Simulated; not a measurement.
The radium ion Ra55+, configuration [Ar] 3d10 4s2 4p3. Calculated with a radial shooting solver on a logarithmic mesh with Libxc functionals: scalar-relativistic Kohn-Sham, PBEsol, spin-polarised, spherical densities, finite nucleus; open shells are filled with parallel spins first (spin-orbit coupling, left out, can overturn this in heavy ions); Fermi nuclear charge, rms radius 5.7211 fm.

Normalised radial functions P(r) = r R(r), r in bohr:

| r | 3p up | 4p down |
|---|---|---|
| 0.000816 | 0.0129 | 0.0078 |
| 0.001029 | 0.0188 | 0.0113 |
| 0.001308 | 0.0277 | 0.0167 |
| 0.001663 | 0.0408 | 0.0246 |
| 0.002097 | 0.0592 | 0.0356 |
| 0.002666 | 0.0868 | 0.0522 |
| 0.003389 | 0.1268 | 0.0763 |
| 0.004274 | 0.1820 | 0.1094 |
| 0.005434 | 0.2623 | 0.1576 |
| 0.006908 | 0.3737 | 0.2243 |
| 0.008711 | 0.5184 | 0.3107 |
| 0.01107 | 0.7121 | 0.4258 |
| 0.01408 | 0.9499 | 0.5659 |
| 0.01775 | 1.2082 | 0.7157 |
| 0.02257 | 1.4677 | 0.8608 |
| 0.02869 | 1.6485 | 0.9497 |
| 0.03618 | 1.6474 | 0.9174 |
| 0.046 | 1.3430 | 0.6867 |
| 0.05848 | 0.6425 | 0.2112 |
| 0.07375 | -0.3811 | -0.4307 |
| 0.09375 | -1.5750 | -1.0733 |
| 0.1192 | -2.5040 | -1.3352 |
| 0.1515 | -2.7753 | -0.8859 |
| 0.1911 | -2.3243 | 0.2091 |
| 0.2429 | -1.4399 | 1.4842 |
| 0.3088 | -0.6321 | 2.1102 |
| 0.3894 | -0.1917 | 1.7808 |
| 0.495 | -0.0335 | 0.9426 |
| 0.6293 | -0.0031 | 0.2984 |
| 0.7936 | -0.0001 | 0.0548 |
| 1.009 | 0.0000 | 0.0045 |

3p up: eigenvalue -6841.8 eV, 1 radial node at r = 0.0681 bohr, <r> = 0.158 bohr, 90 % of the charge inside 0.235 bohr. 4p down (empty): eigenvalue -3395.6 eV, 2 radial nodes at r = 0.0634, 0.184 bohr, <r> = 0.320 bohr, 90 % of the charge inside 0.456 bohr.

The calculation behind this took 0.19 s on one thread (processor not recorded).
